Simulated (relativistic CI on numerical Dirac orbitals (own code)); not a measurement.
## Level scheme of Og¹¹⁶⁺

Method of calculation: Dirac-Coulomb-Breit CI, separate exchange-only KLI orbitals for each configuration, model QED, unscaled Slater integrals (own radial code, finite nucleus).

CI space: 1s2, 1s 2s, 1s 2p, 1s 3s, 1s 3p, 1s 3d, 1s 4s, 1s 4p, 1s 4d, 1s 4f, 1s 5s, 1s 5p, 1s 5d, 1s 5f, 1s 5g, 1s 6s, 1s 6p, 1s 6d, 2s2. Levels of other configurations are missing.

```tsv
No.	Configuration	Term	J	E (eV)	%	jj configuration (%)
1	1s2	1S	0	0	100	closed (100)
2	1s 2p	3P°	1	177678	67	1s 2p1/2 (100)
3	1s 2s	3S	1	177911	100	1s 2s (100)
4	1s 2p	3P°	0	178062	100	1s 2p1/2 (100)
5	1s 2s	1S	0	178506	100	1s 2s (100)
6	1s 2p	3P°	2	194265	100	1s 2p3/2 (100)
7	1s 2p	1P°	1	194343	67	1s 2p3/2 (100)
8	1s 3p	3P°	1	216141	67	1s 3p1/2 (100)
9	1s 3s	3S	1	216223	100	1s 3s (100)
10	1s 3p	3P°	0	216233	100	1s 3p1/2 (100)
11	1s 3s	1S	0	216376	100	1s 3s (100)
12	1s 3d	3D	2	221073	60	1s 3d3/2 (100)
13	1s 3p	3P°	2	221075	100	1s 3p3/2 (100)
14	1s 3d	3D	1	221090	100	1s 3d3/2 (100)
15	1s 3p	1P°	1	221101	67	1s 3p3/2 (100)
16	1s 3d	3D	3	222037	100	1s 3d5/2 (100)
17	1s 3d	1D	2	222046	60	1s 3d5/2 (100)
18	1s 4p	3P°	1	228769	67	1s 4p1/2 (100)
19	1s 4s	3S	1	228803	100	1s 4s (100)
20	1s 4p	3P°	0	228803	100	1s 4p1/2 (100)
21	1s 4s	1S	0	228862	100	1s 4s (100)
22	1s 4d	3D	2	230792	60	1s 4d3/2 (100)
23	1s 4p	3P°	2	230792	100	1s 4p3/2 (100)
24	1s 4d	3D	1	230799	100	1s 4d3/2 (100)
25	1s 4p	1P°	1	230804	67	1s 4p3/2 (100)
26	1s 4f	3F°	3	231204	57	1s 4f5/2 (100)
27	1s 4d	3D	3	231205	100	1s 4d5/2 (100)
28	1s 4f	3F°	2	231207	100	1s 4f5/2 (100)
29	1s 4d	1D	2	231209	60	1s 4d5/2 (100)
30	1s 4f	3F°	4	231393	100	1s 4f7/2 (100)
```

Energies count from the lowest computed level; ° marks odd parity. Filled j subshells are mostly left out of the jj labels.

The mean weight of the leading LS term, summed over parents, in these 30 levels is 87 %, and that of the leading jj configuration (from the same eigenvectors) 100 %, so jj coupling describes them better and the LS labels are nominal.

At this charge energies of transitions that change n are usually good to better than 1 %, and those within a shell (Δn = 0) to a few per cent.

LS names give the leading component of a level, which can be under half, so a name can repeat, a term be missing and a line seem to break the LS rules.

Timing: a run of the calculation behind this needed 3 s of wall time on one thread (processor not recorded).
